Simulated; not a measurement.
The gradient vanishes at this geometry of OsH4.

```xyz
5

Os     0.1257     0.1172    -0.1577
H     -0.3952     0.1467     1.3521
H      1.6862    -0.3201    -0.6417
H     -0.9360     1.3924    -0.1758
H     -0.4807    -1.3361    -0.3769
```
Charge 0, spin multiplicity 3.

Task: Minimum or saddle, according to PBE/def2-TZVP with def2 ECPs, unrestricted?

Result: First-order saddle, 218i cm⁻¹. Modes (cm⁻¹): 218i, 424, 476, 588, 826, 1812 (the lowest ones). The lowest imaginary mode moves mainly H5, H3, H4. Stepping along it and relaxing lowers the energy by 0.22 kcal/mol: the bonds are kept, in a shape that is four-coordinate with largest angles of 137° and 130° (that point against this one: sorted bond angles differing by up to 11°), and the point group is then C1 (minimum). At this level the state lies 28.3 kcal/mol above the end found at multiplicity 1. At this point <S²> = 2.01. Spin–orbit coupling is left out, which matters for heavy atoms.
